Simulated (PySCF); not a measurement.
Run record: geometry optimisation, `FB(F)[SiH2][CH2][SnH3]`.

Computed with PBE0-D3(BJ)/def2-SVP geometry optimisation, gas phase, def2 core potentials past Kr (PySCF 2.14.0). Start geometry: GFN2-xTB. The input is one job of a driver script: a line of settings, then coordinates in Å.

Input:
```
{"job": {"xc": "PBE0", "basis": "def2-SVP", "d3": "d3bj", "grid": 1, "maxiter": 30, "shake": 0.01, "kind": "geom"}, "charge": 0, "multiplicity": 1}
F     -0.141690     2.364340     0.371160
B     -1.309660     1.774590     0.100760
F     -2.312600     2.631620    -0.086240
Si    -1.457640    -0.178810     0.002850
C      0.088930    -0.954730    -0.732270
Sn     1.904500    -0.475110     0.347330
H     -2.599880    -0.639070    -0.828430
H     -1.675720    -0.770600     1.331220
H     -0.008440    -2.025130    -0.726520
H      0.223430    -0.624550    -1.741350
H      2.416920     1.075110     0.138200
H      1.754900    -0.737450     1.988520
H      3.122770    -1.457100    -0.175570
```

Output:
```
step   0  E = -770.04110369  max force = 0.037944
step   1  E = -770.04878563  max force = 0.007463
step   2  E = -770.04969574  max force = 0.002060
step   3  E = -770.04973998  max force = 0.002138
step   4  E = -770.04980499  max force = 0.000744
step   5  E = -770.04984154  max force = 0.001803
step   6  E = -770.04981553  max force = 0.004378
step   7  E = -770.04992458  max force = 0.003122
step   8  E = -770.05007229  max force = 0.000726
step   9  E = -770.05008672  max force = 0.001294
step  10  E = -770.05014236  max force = 0.001666
step  11  E = -770.05019409  max force = 0.001369
step  12  E = -770.05022053  max force = 0.001384
step  13  E = -770.05028152  max force = 0.000855
step  14  E = -770.05032115  max force = 0.001549
step  15  E = -770.05024654  max force = 0.002036
step  16  E = -770.05030740  max force = 0.001313
step  17  E = -770.05033567  max force = 0.000395
optimisation converged
```

Energies in Eh; «max force» is the largest Cartesian gradient component in Eh/bohr.

Task: At which steps does the energy rise by more than 1e-5 Eh?

Result: At steps 6 (+0.03 mEh) and 15 (+0.07 mEh).

Task: Give the first gradient maximum in eV/Å.

Result: With 1 Eh/bohr = 51.422 eV/Å, 1.951 eV/Å.

Main results: final energy -770.05034 Eh after 17 steps; dipole 1.36 D.

Task: Where do the atoms end?

Result: 0.333 Å rms from the input after alignment:
```
atom  x, y, z in Å
F1    -0.4722    2.2681    0.0867
B2    -1.5507    1.5269   -0.1224
F3    -2.6773    2.1873   -0.2970
Si4   -1.3908   -0.5009   -0.1523
C5     0.3518   -0.9908   -0.6445
Sn6    1.9059   -0.0819    0.5640
H7    -2.4316   -1.0718   -1.0657
H8    -1.6903   -0.9941    1.2319
H9     0.4694   -2.0834   -0.5700
H10    0.5417   -0.7097   -1.6928
H11    2.5431    1.2845   -0.2441
H12    1.2557    0.3834    2.0802
H13    3.1530   -1.2324    0.8140
```

Task: How long does this job take on an Arm Neoverse V1 with one thread, shared host with 32 logical CPUs at a one-minute load of 24? And the peak memory of the process?

Result: About 2.9 min, with 0.53 GiB resident at the peak, the Python interpreter and its libraries included.
Labels such as C1 count atoms from 1, the log's own numbers from 0.
